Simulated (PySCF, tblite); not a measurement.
Isomers of C6H16OP2, one GFN2-xTB conformer each. Single-point energies are computed at PBE0/pcSseg-1 (PySCF, gas phase, no added dispersion term), electronic only.

Question: Rank them by PBE0/pcSseg-1 energy, lowest first (kJ/mol).
A. `[CH3:1][CH2:2][CH2:3][P@@:4]([CH3:5])(=[O:6])[CH2:7][PH:8][CH3:9]` with C1–C2–C3–P4 -173°, C2–C3–P4–C5 -75°, C3–P4–C7–P8 164°, P4–C7–P8–C9 76°
B. `[CH3:1][CH2:2][P@@H:3](=[O:4])[CH2:5][CH2:6][P:7]([CH3:8])[CH3:9]` with C1–C2–P3–O4 54°, C2–P3–C5–C6 45°, P3–C5–C6–P7 43°, C5–C6–P7–C8 172°
C. `[CH3:1][C:2]([CH3:3])([CH3:4])[P@:5]([CH3:6])(=[O:7])[CH2:8][PH2:9]` with C2–P5–C8–P9 158°, P5–C8–P9–H 45° and -47°
D. `[CH3:1][CH2:2][P@:3]([CH3:4])(=[O:5])[CH2:6][P:7]([CH3:8])[CH3:9]` with C1–C2–P3–C4 -178°, C2–P3–C6–P7 -158°, P3–C6–P7–C8 -174°
E. `[CH3:1][CH:2]([CH3:3])[P:4]([CH2:5][OH:6])[CH2:7][CH2:8][PH2:9]` with C1–C2–P4–C5 -172°, C2–P4–C5–O6 -83°, P4–C5–O6–H -57°, C2–P4–C7–C8 180°, P4–C7–C8–P9 -177°
F. `[CH3:1][CH:2]([CH3:3])[P@@:4]([CH3:5])(=[O:6])[P:7]([CH3:8])[CH3:9]` with C1–C2–P4–C5 55°, C2–P4–P7–C8 -174°
G. `[CH3:1][P:2]([CH3:3])[P@@H:4](=[O:5])[C:6]([CH3:7])([CH3:8])[CH3:9]` with C1–P2–P4–O5 70°

Answer: F (0.0), D (3.6), A (22.1), C (37.5), G (38.3), B (63.9), E (170.9).

As drawn, the lowest has a P=O bond, which the highest lacks; the highest has an O–H bond, which the lowest lacks. Neighbours about 10 kJ/mol apart or less (CC(C)[P@@](C)(=O)P(C)C and CC[P@](C)(=O)CP(C)C; CC(C)(C)[P@](C)(=O)CP and CP(C)[P@@H](=O)C(C)(C)C) can change places with a better method, another conformer or zero-point energy. GFN2-xTB itself gives, in the same order: 10.3, 34.5, 38.2, 29.1, 0.0, 39.2, 246.5. GFN2-xTB puts CP(C)[P@@H](=O)C(C)(C)C lowest instead; measured from each level's own lowest isomer, the values differ by up to 75.6 kJ/mol (CC(C)P(CO)CCP: 246.5 against 170.9).

Which frontier levels, dipoles and rotational constants go with these structures?

```tsv
SMILES	HOMO (eV, PBE0/pcSseg-1)	LUMO (eV)	dipole (D)	A, B, C (MHz)
CC(C)[P@@](C)(=O)P(C)C	-6.63	0.58	2.44	1669, 858.4, 787.5
CC[P@](C)(=O)CP(C)C	-6.71	0.90	3.39	1843, 690.3, 644.1
CCC[P@@](C)(=O)CPC	-6.98	0.61	3.14	2653, 533.1, 523.6
CC(C)(C)[P@](C)(=O)CP	-7.18	0.54	3.82	1846, 742.0, 706.0
CP(C)[P@@H](=O)C(C)(C)C	-6.81	0.31	2.37	1836, 796.1, 765.3
CC[P@@H](=O)CCP(C)C	-6.74	0.67	4.85	1871, 655.3, 577.5
CC(C)P(CO)CCP	-6.78	0.34	1.06	1671, 546.0, 435.7
```

What happens when harmonic zero-point energies from GFN2-xTB frequencies are added?

```csv
SMILES,ZPE (kJ/mol),electronic (kJ/mol),with ZPE (kJ/mol)
CC(C)[P@@](C)(=O)P(C)C,548.4,0.0,0.4
CC[P@](C)(=O)CP(C)C,544.5,3.6,0.0
CCC[P@@](C)(=O)CPC,544.0,22.1,18.0
CC(C)(C)[P@](C)(=O)CP,541.4,37.5,30.9
CP(C)[P@@H](=O)C(C)(C)C,546.8,38.3,37.0
CC[P@@H](=O)CCP(C)C,545.2,63.9,61.0
CC(C)P(CO)CCP,542.7,170.9,165.6
```

The zero-point energies span 7.0 kJ/mol. CC[P@](C)(=O)CP(C)C becomes the lowest.

Wall time of the runs with 25 atoms in the input, where recorded: PBE0/pcSseg-1 NMR shielding in PySCF (7 runs), 53 s to 3.3 min each. They ran on one thread of Arm Neoverse V1 or Arm Neoverse V2 (where recorded). Each time covers all that its run computed. Some hosts were shared with other jobs.
